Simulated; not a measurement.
Reactions of CH6BFOSi, SMILES `OBC(F)[SiH3]`.

Gas-phase electronic energies from the program, PBE0-D4/def2-TZVP geometries. CBS: MP2 limit from def2 TZ/QZ plus the TZ coupled-cluster correction, frozen cores. This one scheme is used for every species. Double bonds are as drawn, so ΔE can hold a change between cis and trans. Functionals use def2-TZVPP. B3LYP here is the variant with VWN-RPA as its local correlation; programs differ in this. For Br outer-core shells are correlated without core-valence functions, which leaves a few kJ/mol of doubt a bond. Scalar relativity is left out up to krypton. Each species was taken in one conformer, which may not be the lowest.

| reaction | r2SCAN-D4 (kJ/mol) | B3LYP-D4 (kJ/mol) | B2PLYP (kJ/mol) | PBE0-D4 (kJ/mol) |
| --- | --- | --- | --- | --- |
| `OBC(F)[SiH3]` + `F[SiH2]C(F)Cl` → `OBC(F)Cl` + `F[SiH2]C(F)[SiH3]` | -9 | -9 | -9 | -8 |
| `OBC(F)[SiH3]` + H–F → `OBF` + `FC[SiH3]` | -145 | -146 | -151 | -138 |
| `OBC(F)[SiH3]` + `C=C[SiH](C)O` → `C=C[SiH](C)O[SiH3]` + `OBCF` | -113 | -120 | -120 | -109 |
| `OBC(F)[SiH3]` + `BC[SiH2]S` → `BC[SiH2]BO` + `FC([SiH3])S` | 127 | 129 | 132 | 124 |
| `OBC(F)[SiH3]` + H₂ → `OBC[SiH3]` + H–F | -133 | -130 | -139 | -141 |
| `OBC(F)[SiH3]` + `C/C=N/C` → `C/N=C(\C)[SiH3]` + `OBCF` | 20 | 18 | 19 | 19 |
| `OBC(F)[SiH3]` + HBr → `[SiH3]Br` + `OBCF` | -98 | -97 | -103 | -99 |
| `OBC(F)[SiH3]` + HCl → `OBC(F)Cl` + SiH₄ | 30 | 31 | 30 | 33 |
| `OBC(F)[SiH3]` + H₂O → `OC(F)[SiH3]` + `BO` | 64 | 61 | 59 | 66 |
| `OBC(F)[SiH3]` + `[SiH3]C1=CN1` → `[SiH3]C1=CN1[SiH3]` + `OBCF` | -33 | -38 | -39 | -30 |

(1) Give the CCSD(T)/CBS values in the same order. (An estimate is asked.)

Largest T1 diagnostic: 0.014, for `BC[SiH2]BO`.

## Answers

(1) The program gave: -9, -139, -118, 129, -148, 16, -102, 35, 69, -35 kJ/mol.

Wall-clock times of runs on species here (2 to 16 atoms): PBE0-D4/def2-TZVPP single point (26 runs), 0.05 to 8 s each on 2 to 4 threads, plus one NVIDIA H100 GPU for one of the runs; PBE0-D4/def2-TZVP vibrational analysis (21 runs), 0.15 s to 7.6 min each on 2 to 4 threads, plus one NVIDIA H100 GPU for one of the runs. They ran on various AMD EPYC, Arm Neoverse and Intel Xeon processors (where recorded). Some hosts and some GPUs were shared, and the program was a development build.
